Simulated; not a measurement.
(1) Predict a relaxed structure of RuCp2 (C₁₀H₁₀Ru), charge 0, singlet, at PBE-D4/def2-SVP.

Results:

(1) 
```xyz
21

Ru    0.0000    0.0002   -0.0001
C     0.5749    0.4394   -2.0571
C     0.2043   -0.9497   -1.9521
C     1.1029   -1.5811   -1.0184
C     2.0289   -0.5823   -0.5465
C     1.7026    0.6665   -1.1884
H     0.0919    1.1890   -2.6959
H    -0.6102   -1.4426   -2.4969
H     1.0923   -2.6389   -0.7281
H     2.8467   -0.7466    0.1661
H     2.2284    1.6192   -1.0500
C    -0.2176    0.9962    1.9275
C    -0.5403   -0.4011    2.0739
C    -1.6679   -0.6893    1.2234
C    -2.0421    0.5298    0.5513
C    -1.1457    1.5715    0.9864
H     0.5850    1.5308    2.4503
H    -0.0265   -1.1165    2.7277
H    -2.1626   -1.6625    1.1164
H    -2.8715    0.6472   -0.1569
H    -1.1733    2.6207    0.6675
```
Point group D5 (tolerance 0.1 Å). The metal has 10 neighbours: C 2.18 Å, C 2.18 Å, C 2.18 Å, C 2.18 Å, C 2.18 Å, C 2.18 Å, C 2.18 Å, C 2.18 Å, C 2.18 Å, C 2.18 Å. This is one stationary point.

In the def2 sets Ru takes a core potential; there is no spin–orbit coupling.

Time and hardware: the PBE-D4/def2-SVP relaxation behind this (21 atoms in its input) needed 12 s on 4 threads of Intel Xeon Platinum 8488C. Command: `dft run in.yaml --threads 4 --pin off --events-out ev --progress --plain --max-ram 9574MiB`. The host was shared with other jobs. The program was a development build.
